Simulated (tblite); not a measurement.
Compound: C5H12OSe.
Bonds: C1–C2, C2–Se3, Se3–C4, C4–C5, C5–O6, O6–C7. Hydrogens: H8, H9, H10 on C1; H11, H12 on C2; H13, H14 on C4; H15, H16 on C5; H17, H18, H19 on C7.

Computed with GFN2-xTB (tblite), gas phase: L-BFGS steps from a force-field or distance-geometry start until the largest atomic force falls under 0.01 eV/Å.

Step 23: E = -654.2548 eV
```
atom  x, y, z in Å  |  force x, y, z in eV/Å
C1     -2.6931    0.4764    0.6373   -0.035   0.035  -0.005
C2     -2.4685   -1.0179    0.5370   -0.005   0.012  -0.024
Se3    -0.5638   -1.5306    0.7154    0.112  -0.010   0.020
C4      0.1633   -0.6157   -0.8756    0.001  -0.006  -0.014
C5      1.2134    0.3906   -0.4520    0.003  -0.011  -0.028
O6      2.2134   -0.3267    0.2285   -0.025  -0.001   0.028
C7      3.2476    0.4763    0.7330   -0.017  -0.009   0.020
H8     -2.2126    0.8823    1.5247   -0.026  -0.021   0.031
H9     -2.2987    0.9951   -0.2340    0.030   0.012   0.001
H10    -3.7599    0.6792    0.6943   -0.046   0.048   0.009
H11    -2.8352   -1.4106   -0.4116    0.018  -0.026  -0.039
H12    -2.9736   -1.5456    1.3475    0.052   0.008   0.014
H13    -0.6575   -0.1445   -1.4129   -0.008   0.002   0.019
H14     0.6221   -1.3823   -1.4992    0.005  -0.008  -0.004
H15     0.7694    1.1578    0.2043    0.044  -0.031  -0.006
H16     1.6413    0.8974   -1.3336   -0.025   0.020  -0.017
H17     3.7845    0.9980   -0.0716   -0.063  -0.028   0.006
H18     2.8631    1.2202    1.4411   -0.001   0.022  -0.001
H19     3.9349   -0.1902    1.2503   -0.015  -0.009  -0.010
```

Step 24: E = -654.2559 eV
```
atom  x, y, z in Å  |  force x, y, z in eV/Å
C1     -2.6938    0.4765    0.6383   -0.011   0.023  -0.002
C2     -2.4648   -1.0190    0.5372   -0.059   0.063  -0.020
Se3    -0.5603   -1.5257    0.7172    0.107  -0.023   0.035
C4      0.1626   -0.6150   -0.8766    0.025  -0.007  -0.005
C5      1.2125    0.3912   -0.4536    0.004  -0.003  -0.016
O6      2.2095   -0.3282    0.2298   -0.010   0.034   0.004
C7      3.2450    0.4743    0.7329   -0.025   0.011   0.028
H8     -2.2137    0.8825    1.5270   -0.041  -0.033   0.008
H9     -2.2957    0.9942   -0.2326    0.017   0.014   0.014
H10    -3.7612    0.6822    0.6934   -0.010   0.022   0.004
H11    -2.8300   -1.4114   -0.4126    0.023  -0.022  -0.029
H12    -2.9721   -1.5468    1.3464    0.061   0.004   0.011
H13    -0.6574   -0.1445   -1.4144   -0.023   0.001   0.005
H14     0.6238   -1.3831   -1.4964   -0.005  -0.005  -0.017
H15     0.7695    1.1587    0.2028    0.035  -0.028  -0.005
H16     1.6403    0.8997   -1.3345   -0.013   0.000  -0.008
H17     3.7821    0.9964   -0.0715   -0.070  -0.036   0.003
H18     2.8613    1.2199    1.4412    0.007  -0.001  -0.012
H19     3.9325   -0.1925    1.2489   -0.011  -0.013   0.002
```

Question: Estimate the geometry and energy of step 25. (The exact step hangs on the optimiser's Hessian estimate; all steps are aligned on step 24, rigid shifts and turns removed.)

Answer: E = -654.2571 eV, largest force 0.117 eV/Å
```
atom  x, y, z in Å  |  force x, y, z in eV/Å
C1     -2.6948    0.4772    0.6392    0.013   0.004  -0.001
C2     -2.4617   -1.0193    0.5370   -0.078   0.086  -0.012
Se3    -0.5544   -1.5206    0.7201    0.063  -0.019   0.040
C4      0.1621   -0.6144   -0.8778    0.040  -0.008   0.001
C5      1.2114    0.3920   -0.4558    0.006   0.006  -0.002
O6      2.2048   -0.3291    0.2313    0.005   0.050  -0.019
C7      3.2417    0.4720    0.7334   -0.028   0.024   0.030
H8     -2.2158    0.8820    1.5299   -0.052  -0.039  -0.010
H9     -2.2918    0.9937   -0.2306    0.001   0.020   0.025
H10    -3.7627    0.6860    0.6923    0.026  -0.005  -0.005
H11    -2.8236   -1.4129   -0.4142    0.029  -0.010  -0.009
H12    -2.9692   -1.5482    1.3454    0.063   0.002   0.006
H13    -0.6578   -0.1448   -1.4158   -0.030  -0.007  -0.003
H14     0.6259   -1.3842   -1.4934   -0.015  -0.001  -0.032
H15     0.7699    1.1595    0.2008    0.016  -0.015   0.000
H16     1.6388    0.9023   -1.3361    0.005  -0.020  -0.003
H17     3.7782    0.9939   -0.0712   -0.066  -0.036  -0.007
H18     2.8596    1.2196    1.4412    0.011  -0.018  -0.012
H19     3.9294   -0.1957    1.2472   -0.009  -0.014   0.016
```

The energy changes by -0.0012 eV. The first-order estimate −F·Δx gives -0.0017 eV and the mean of the old and new forces, exact on a quadratic surface, -0.0012 eV. The step makes an angle of 64° with the force vector and moves no atom by more than 0.008 Å.

The cost below is that of the whole relaxation. The run took 1.1 s of wall time on one thread, Arm Neoverse V1 (aarch64), no GPU, shared host.
